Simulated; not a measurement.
(ring)TiCl3: PBE0-D4/def2-SVP single points on relaxed structures, gas phase. Core potentials for I, no spin–orbit coupling. Binding counts from free atoms in the multiplicity of their measured ground term, without zero-point energy. Names give formal oxidation states. The structures are stationary points that may keep the symmetry of their start. Remarks come from the PBE and PBE0 runs and from stability tests at other levels; not every state was tested.

| species | atoms | state | geometry | HOMO (eV) | LUMO (eV) | gap (eV) | binding per atom (eV) | point group (within 0.1 Å) | remarks |
| --- | --- | --- | --- | --- | --- | --- | --- | --- | --- |
| Ti(C5H4Cl)Cl3 (C5H4Cl4Ti) | 14 | singlet | r2SCAN-D4/def2-SVP | -7.68 | -3.03 | 4.65 | 4.67 | – | – |
| Ti(C5H4I)Cl3 (C5H4Cl3ITi) | 14 | singlet | PBE-D4/def2-SVP | -7.38 | -3.04 | 4.34 | 4.60 | – | – |
| Ti(C5H4F)Cl3 (C5H4Cl3FTi) | 14 | singlet | PBE-D4/def2-SVP | -7.78 | -3.05 | 4.73 | 4.76 | – | – |
| Ti(C5H4CCH)Cl3 (C7H5Cl3Ti) | 16 | singlet | PBE0-D4/def2-SVP | -7.43 | -2.95 | 4.48 | 4.96 | – | – |
| Ti(C5H4CF3)Cl3 (C6H4Cl3F3Ti) | 17 | singlet | PBE-D4/def2-SVP | -8.13 | -3.26 | 4.87 | 4.81 | – | – |
| Ti(C5H4vinyl)Cl3 (C7H7Cl3Ti) | 18 | singlet | PBE-D4/def2-SVP | -7.17 | -2.92 | 4.25 | 4.80 | – | restricted SCF unstable in HF |

**Question.** Estimate the rows for Ti(C5H4CH2OH)Cl3 (C6H7Cl3OTi) (singlet, r2SCAN-D4/def2-SVP geometry); Ti(1,3-C5H3Me2)Cl3 (C7H9Cl3Ti) (singlet, r2SCAN-D4/def2-SVP geometry).

**Answer.** 
| species | atoms | state | geometry | HOMO (eV) | LUMO (eV) | gap (eV) | binding per atom (eV) | point group (within 0.1 Å) |
| --- | --- | --- | --- | --- | --- | --- | --- | --- |
| Ti(C5H4CH2OH)Cl3 (C6H7Cl3OTi) | 18 | singlet | r2SCAN-D4/def2-SVP | -7.74 | -2.97 | 4.77 | 4.65 | – |
| Ti(1,3-C5H3Me2)Cl3 (C7H9Cl3Ti) | 20 | singlet | r2SCAN-D4/def2-SVP | -7.45 | -2.73 | 4.71 | 4.65 | Cs |

The gap (eV) runs from 4.25 (Ti(C5H4vinyl)Cl3) to 4.87 (Ti(C5H4CF3)Cl3).

Timing: 24 of the runs behind this (inputs of 14 to 20 atoms) took 3.1 to 64 s of wall time each (median 22 s), on 2 to 6 threads of various AMD EPYC, Arm Neoverse and Intel Xeon processors, plus one NVIDIA H100 GPU for 2 of the runs. Of these: PBE0-D4/def2-SVP single point (8 runs, 14 to 20 atoms), 3.5 to 16 s each on 2 to 6 threads; PBE0-D4/def2-SVP relaxation (16 atoms), 57 s on 4 threads. Launch command of the longest: `dft run in.yaml --threads 4 --pin off --events-out ev --progress --plain --max-ram 6963MiB`. This isn't a like-for-like benchmark. The hosts and some GPUs were shared, and the program was a development build.
